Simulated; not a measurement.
Reactions of C2H6FOY (`C[O][Y]([CH3])[F]`).

Program: an electronic-structure code. Geometries: PBE0-D4/def2-TZVP. ΔE: electronic, gas phase. CBS: MP2 limit from def2 TZ/QZ plus the TZ coupled-cluster correction, frozen cores. This one scheme is used for every species. Elements past krypton have def2 core potentials. For Y outer-core shells are correlated without core-valence functions, which leaves a few kJ/mol of doubt a bond. Each species was taken in one conformer, which may not be the lowest. Close contacts that the SMILES don't draw, and that count in the energies: O···B 1.66 Å in `BC(O)O`; O···B 1.65 Å in `BC(O)OC`.

```tsv
reaction	MP2/CBS(def2) (kJ/mol)
`C[O][Y]([CH3])[F]` + NH₃ → `[CH3][Y]([NH2])[F]` + CH₃OH	84
`C[O][Y]([CH3])[F]` + `F[Si](F)(S)Cl` → `[CH3][Y]([F])[F]` + `CO[Si](F)(S)Cl`	-21
`C[O][Y]([CH3])[F]` + `BC(O)O` → `[CH3][Y]([OH])[F]` + `BC(O)OC`	-17
`C[O][Y]([CH3])[F]` + `CO[Si](N)(F)Cl` → `CN[Si](F)(Cl)OC` + `[CH3][Y]([OH])[F]`	-16
```

(1) Give the CCSD(T)/CBS values in the same order. (An estimate is asked.)

Largest T1 diagnostic: 0.015, for `[CH3][Y]([F])[F]`.

Answers

(1) Computed: 81, -21, -16, -14 kJ/mol.

Wall-clock times of runs on species here: PBE0-D4/def2-TZVP vibrational analysis (10 runs), 7.5 s to 2.9 min each. They ran on 2 to 4 threads of various AMD EPYC and Arm Neoverse processors (where recorded). Some shared hosts; development build.
